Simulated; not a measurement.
Reactions of CH$_{6}$OSSn, SMILES `O[CH2][SnH2][SH]`.

Calculated with an electronic-structure code (gas phase, PBE0-D4/def2-TZVP geometries, no zero-point term in ΔE). CCSD(T)/CBS adds triple-zeta CCSD(T) − MP2 to the extrapolated MP2 energy (def2 sets, frozen cores). This one scheme is used for every species. DFT in def2-TZVPP. Elements past krypton have def2 core potentials. For Br, Ga, Se, Sn outer-core shells are correlated without core-valence functions, which leaves a few kJ/mol of doubt a bond. Scalar relativity is left out up to krypton. One conformer a species, not always the lowest.

| reaction | ωB97X-V (kcal/mol) | CCSD(T)/CBS(def2) (kcal/mol) |
| --- | --- | --- |
| `O[CH2][SnH2][SH]` + `N[SiH2]OP` → `[PH2][SnH2][SH]` + `N[SiH2]OCO` | -6.8 | -5.9 |
| `O[CH2][SnH2][SH]` + `OB[SiH3]` → `OCOB[SiH3]` + `[SH][SnH3]` | 3.7 | 7.0 |
| `O[CH2][SnH2][SH]` + `[CH3][GaH][Cl]` → `[SH][SnH2][Cl]` + `[CH3][GaH][CH2]O` | 11.4 | 11.5 |
| `O[CH2][SnH2][SH]` + `[OH][Ga]([Cl])[Cl]` → `O[CH2][SnH2][Cl]` + `[OH][Ga]([SH])[Cl]` | -2.0 | -1.7 |
| `O[CH2][SnH2][SH]` + H–F → `[F][SnH2][SH]` + CH₃OH | -21.9 | -18.7 |
| `O[CH2][SnH2][SH]` + `C[Se][SiH2]O` → `O[CH2][SnH2][OH]` + `C[Se][SiH2]S` | 17.3 | 17.9 |
| `O[CH2][SnH2][SH]` + `[SH][AlH][Br]` → `O[CH2][Al]([SH])[Br]` + `[SH][SnH3]` | -1.0 | 0.5 |
| `O[CH2][SnH2][SH]` + PH₃ → `[PH2][SnH2][SH]` + CH₃OH | -14.2 | -14.6 |

Largest T1 diagnostic: 0.014, for `OB[SiH3]`.

Wall-clock times of runs on species here (2 to 12 atoms): PBE0-D4/def2-TZVPP single point (22 runs), 0.15 to 6 s each on 2 to 4 threads; CCSD(T)/def2-TZVPP single point (22 runs), 0.25 s to 4.2 min each on 2 to 4 threads, plus one NVIDIA H100 GPU for 2 of the runs. They ran on various AMD EPYC and Arm Neoverse processors (where recorded). Some hosts and some GPUs were shared with other jobs. The program was a development build.
